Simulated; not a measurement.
The gradient vanishes at this geometry of SnH3(NH2).

```xyz
7

Sn    -0.0183     0.0000    -0.7913
N      0.0100     0.0000     1.2274
H     -0.8192     0.0000     1.8064
H      0.8726     0.0000     1.7551
H      1.6347     0.0000    -1.2564
H     -0.8399     1.4031    -1.3706
H     -0.8399    -1.4031    -1.3706
```
Charge 0, spin multiplicity 1.

Q: A frequency calculation with PBE/def2-TZVP with def2 ECPs, restricted as run follows. What does it show?

A: First-order saddle, 477i cm⁻¹. Harmonic wavenumbers (cm⁻¹): 477i, 61, 444, 502, 601, 673, 677, 705, 750, 1494, 1841, 1851, 1889, 3532, 3647. The lowest imaginary mode moves mainly H4, H3. Stepping along it and relaxing lowers the energy by 2.49 kcal/mol: the bonds are kept, in a shape that is tetrahedral (that point against this one: N–Sn 2.06 against 2.02 Å; sorted bond angles differing by up to 13°; H–N–Sn–H torsions 59/62/179/180° against 0/60/120/180°), and the point group is then Cs (minimum).
